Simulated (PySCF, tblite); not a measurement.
Species: C6H7F2NSi.
Structure used (GFN2-xTB), in Å, numbered top down from 1:
```xyz
17
C6H7F2NSi angstrom
C      2.740    0.294    0.056
C      1.429    0.242   -0.107
C      0.516   -0.947    0.106
C     -0.842   -0.268   -0.207
C     -1.530   -0.868   -1.300
N     -2.050   -1.334   -2.208
C     -1.754   -0.191    1.000
F     -1.102    0.377    2.049
F     -2.818    0.613    0.755
Si     0.045    1.434   -0.604
H      3.313   -0.565    0.371
H      3.296    1.200   -0.120
H      0.559   -1.332    1.126
H      0.733   -1.769   -0.579
H     -2.140   -1.166    1.340
H     -0.074    1.800   -2.011
H     -0.328    2.492    0.323
```

Computed, not measured: PBE0/pcSseg-1 in PySCF (dipole) on a GFN2-xTB geometry, gas phase.

Masses are those of the commonest isotopes; rigid-rotor values at the optimised geometry. The values belong to one conformer with, in the numbering `[CH2:1]=[C:2]1[CH2:3][C@@:4]([C:5]#[N:6])([CH:7]([F:8])[F:9])[SiH2:10]1`, C3–C4–C7–F8 52°.

Give the principal moments of inertia and the rotational constants in cm⁻¹.

Ia = 333.04, Ib = 510.43, Ic = 638.87 u·Å²; 505379 MHz·u·Å²/I gives 1517, 990.1 and 791.0 MHz, that is A = 0.05062, B = 0.03303, C = 0.02639 cm⁻¹.

Classify the top.

An asymmetric top: κ = (2 × 990.1 − 1517 − 791.0)/(1517 − 791.0) = -0.45.

What does the inertial defect say?

Not planar: Δ = Ic − Ia − Ib = -204.59 u·Å². For a rigid frame Δ = −2 Σ m c², so Σ m c² = 102.30 u·Å² lies off the ab plane: 19.83 from hydrogen and 82.46 from heavier atoms. The atom farthest from that plane is 2.25 Å away.

List the rotational levels J(Ka,Kc) to J = 5 (K).

Above 0(0,0), as E/k:
J = 1: 1(0,1) 0.085, 1(1,1) 0.111, 1(1,0) 0.120
J = 2: 2(0,2) 0.254, 2(1,2) 0.272, 2(1,1) 0.301, 2(2,1) 0.377, 2(2,0) 0.379
J = 3: 3(0,3) 0.502, 3(1,3) 0.513, 3(1,2) 0.570, 3(2,2) 0.633, 3(2,1) 0.644, 3(3,1) 0.785, 3(3,0) 0.785
J = 4: 4(0,4) 0.827, 4(1,4) 0.832, 4(1,3) 0.925, 4(2,3) 0.973, 4(2,2) 1.001, 4(3,2) 1.130, 4(3,1) 1.133, 4(4,1) 1.338, 4(4,0) 1.338
J = 5: 5(0,5) 1.226, 5(1,5) 1.229, 5(1,4) 1.364, 5(2,4) 1.396, 5(2,3) 1.451, 5(3,3) 1.563, 5(3,2) 1.571, 5(4,2) 1.770, 5(4,1) 1.771, 5(5,1) 2.037, 5(5,0) 2.037

Which lines would a microwave search look for?

The dipole components are |μa| = 3.46 D, |μb| = 1.97 D, |μc| = 0.69 D. The squared components, which scale the intensities, stand as 1.00 : 0.32 : 0.04 (a : b : c). Some lines, for components of 0.1 D or more:

```
type  branch         J(Ka,Kc)   MHz  lower level (cm⁻¹)
   c       Q  2(1,2) ← 2(0,2)   375               0.177
   c       Q  1(1,1) ← 1(0,1)   527               0.059
   a       Q  2(1,1) ← 2(1,2)   597               0.189
   b       Q  1(1,0) ← 1(0,1)   726               0.059
   b       Q  3(2,1) ← 3(1,2)  1535               0.396
   c       Q  2(2,1) ← 2(1,1)  1582               0.209
   a       R  1(0,1) ← 0(0,0)  1781               0.000
   b       Q  3(2,2) ← 3(1,3)  2504               0.357
   c       Q  3(3,1) ← 3(2,1)  2943               0.447
   b       Q  3(3,1) ← 3(2,2)  3161               0.440
   a       R  2(0,2) ← 1(0,1)  3516               0.059
   c       R  2(1,1) ← 1(0,1)  4488               0.059
   a       R  3(0,3) ← 2(0,2)  5172               0.177
   a       R  3(2,2) ← 2(2,1)  5343               0.262
   b       R  2(2,1) ← 1(1,0)  5344               0.084
   c       R  2(2,0) ← 1(1,0)  5390               0.084
   b       R  3(1,3) ← 2(0,2)  5393               0.177
   b       R  2(2,0) ← 1(1,1)  5589               0.077
   a       R  3(1,2) ← 2(1,1)  5609               0.209
   c       R  3(1,2) ← 2(0,2)  6581               0.177
   c       R  3(2,2) ← 2(1,2)  7523               0.189
   b       R  3(2,1) ← 2(1,2)  7741               0.189
   b       R  3(3,1) ← 2(2,0)  8458               0.263
   c       R  3(3,0) ← 2(2,0)  8465               0.263
```

Estimate the classical rotational partition function at 25 K, 100 K and 298.15 K.

Point group C1, symmetry number σ = 1; q = (√π/σ)·√((kT/h)³/(ABC)), k/h = 20836.6 MHz/K: 19300 at 25 K, 155000 at 100 K, 796000 at 298.15 K.

Its GFN2-xTB frequencies are all real (lowest 28 cm⁻¹). Zero-point vibration and centrifugal distortion are left out. Quadrupole hyperfine structure (14N) is left out.

Wall time with 17 atoms in the input: PBE0/pcSseg-1 NMR shielding in PySCF, 77 s, on one thread of Arm Neoverse N1. The hosts were shared with other jobs, which can slow a run.
